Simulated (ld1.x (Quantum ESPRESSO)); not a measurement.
**Configuration tests for W (Z = 74) (PAW)**

- Element: tungsten
- Generator: ld1.x (Quantum ESPRESSO) 7.5
- Type: PAW
- Functional: Wu–Cohen
- Relativity: scalar-relativistic
- Frozen core: [Kr] 4d10 4f14
- Valence charge: 14
- Reference configuration: 5s2 5p6 5d4 6s2 6p0
- Partial waves: 5s (bound): rcut 1.35, rcutus 1.50 bohr; 6s (bound): rcut 1.35, rcutus 1.50 bohr; 5p (bound): rcut 2.00, rcutus 2.20 bohr; 6p (bound, empty): rcut 2.00, rcutus 2.20 bohr; 5d (bound): rcut 1.95, rcutus 2.65 bohr; 5d channel at 0.1 Ry: rcut 1.95, rcutus 2.65 bohr
- Local potential: all-electron potential smoothed inside 1.15 bohr (lloc = -2)
- Core correction: Bessel-smoothed model core, default radius (core density twice the valence density)
- Augmentation charge: BESSEL, radius 1.15 bohr

Energies are relative to the spin-unpolarised reference configuration 5s2 5p6 5d4 6s2 6p0; without spin polarisation the order of configurations can differ from experiment. Not all tests gave a result: test run stopped at test 4 of 7 (negative rho).

Its overlap operator is not positive definite in a basis up to 400 Ry (lowest eigenvalue p -0.19), so the file is unfit for use: the generalised eigenproblem breaks down once the basis is large enough, and its test numbers describe a broken file.

| valence configuration | charge | ΔE all-electron (eV) | error AE − PS (meV) |
| --- | --- | --- | --- |
| 5s2 5p6 5d4 6s1 6p0 | +1 | 8.942 | -4.6 |
| 5s2 5p6 5d4 6s0 6p0 | +2 | 24.636 | -14 |
| 5s2 5p6 5d3 6s0 6p0 | +3 | 50.043 | -24 |

Levels in the configuration 5s2 5p6 5d4 6s0 6p0:

```
level  all-electron (eV)  pseudo (eV)
   5s            -95.182      -95.142
   5p            -59.318      -59.282
   5d            -19.907      -19.888
```

Note: ghost state, extra bound levels that the all-electron valence spectrum of the same l lacks: d at -29.3 eV (p not tested). A true bound ghost makes a file unfit for plane-wave use.

Time and hardware: the run behind this took 1.5 s on one thread (processor not recorded).
